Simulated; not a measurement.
C₃H₆BClO. The species carries charge 0 and has multiplicity 1. The bonds changed during the relaxation, so this is another structure than the one it started from. The geometry is a stationary point of PBE0-D4/def2-TZVP. It is one conformer, not always the lowest.

```xyz
12

O    -0.266    1.122   -1.843
C    -0.050    0.380   -0.816
Cl    2.306    0.277   -0.154
B     0.810   -0.901   -0.432
C    -0.062   -0.879    0.954
C    -0.650    0.503    0.543
H    -0.770    1.919   -1.613
H     1.081   -1.834   -1.128
H    -0.845   -1.639    0.995
H     0.484   -0.877    1.896
H    -1.745    0.564    0.488
H    -0.294    1.367    1.111
```

**Question.** What is the dipole moment at r2SCAN/def2-TZVPP? (Best estimate.)

**Answer.** The calculation gave: 5.21 D, with components (-4.28, 2.97, -0.07) D in this frame, pointing from negative to positive charge.

**Question.** And with PBE, B3LYP, ωB97M-V? (Best estimate.)

**Answer.** The program gave: PBE 5.06 D, B3LYP 5.23 D, ωB97M-V 5.43 D.

**Question.** Give the Mulliken charges with r2SCAN, PBE, ωB97M-V in def2-TZVPP. (An estimate is asked.)

**Answer.** The program gave:
| atom | r2SCAN | PBE | ωB97M-V |
| --- | --- | --- | --- |
| O1 | -0.20 | -0.13 | -0.16 |
| C2 | 0.22 | 0.18 | 0.25 |
| Cl3 | -0.25 | -0.22 | -0.22 |
| B4 | 0.05 | -0.04 | -0.14 |
| C5 | -0.20 | -0.22 | -0.28 |
| C6 | -0.08 | -0.14 | -0.21 |
| H7 | 0.23 | 0.22 | 0.21 |
| H8 | -0.02 | -0.01 | 0.07 |
| H9 | 0.05 | 0.07 | 0.10 |
| H10 | 0.05 | 0.08 | 0.11 |
| H11 | 0.07 | 0.09 | 0.13 |
| H12 | 0.09 | 0.11 | 0.14 |

B3LYP here is the variant with VWN-RPA as its local correlation; programs differ in this.

Wall times of runs on this molecule (12 atoms): PBE0-D4/def2-TZVPP single point, 4.8 s; B97M-V/def2-TZVPP single point, 14 s; wB97M-V/def2-TZVPP single point, 17 s; PBE0-D4/def2-TZVP relaxation, 58 s; PBE0-D4/def2-TZVP vibrational analysis, 4.1 min. They ran on 4 threads of Arm Neoverse V1. The hosts were shared with other jobs. The program was a development build.
